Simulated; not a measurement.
The numbers below are computed, except where a source is named.
All-electron atom: F+ in [He] 2s2 2p4 (the NIST ground configuration).

Code: a radial shooting solver on a logarithmic mesh with Libxc functionals. Model: scalar-relativistic Kohn-Sham, PBE, spin-polarised, spherical densities, finite nucleus; open shells are filled with parallel spins first; Fermi nuclear charge, rms radius 2.8976 fm.

Energy parts (eV):
| part | energy |
|---|---|
| total | -2696.755 |
| kinetic | 2695.529 |
| electron-nucleus | -6321.782 |
| Hartree | 1195.964 |
| exchange-correlation | -266.465 |

Orbitals (lengths in bohr, moments of r in powers of bohr):
| orbital | occ. | eigenvalue (eV) | <r^2> |
|---|---|---|---|
| 1s up | 1 | -684.4313 | 0.04206 |
| 1s down | 1 | -682.8184 | 0.04186 |
| 2s up | 1 | -48.9697 | 1.095 |
| 2s down | 1 | -45.0210 | 1.146 |
| 2p up | 3 | -29.9065 | 1.199 |
| 2p down | 1 | -25.9647 | 1.323 |

The highest occupied level is 2p down at -25.965 eV. The density falls to 0.001 e/bohr^3 at r = 2.74 bohr. The electron density at the nucleus is 467.7 e/bohr^3 (large components only). The spin density at the nucleus is -0.0228 e/bohr^3 (1s -0.6391, 2s 0.6163). Spin moment in Bohr magnetons: 2. Summed over all electrons, <r^2> = 7.242 bohr^2, which gives a Langevin (diamagnetic) susceptibility term of -5.74 x 10^-6 cm^3/mol. For comparison, the ionisation energy in NIST's Atomic Spectra Database is 34.971 eV (measured). In exact Kohn-Sham theory the highest level is minus the ionisation energy, but local and semilocal functionals leave it too shallow, through self-interaction and a potential that decays too fast; potentials with the right tail come closer.

Run time: the run behind this took 0.1 s (wall time) on one thread (processor not recorded).
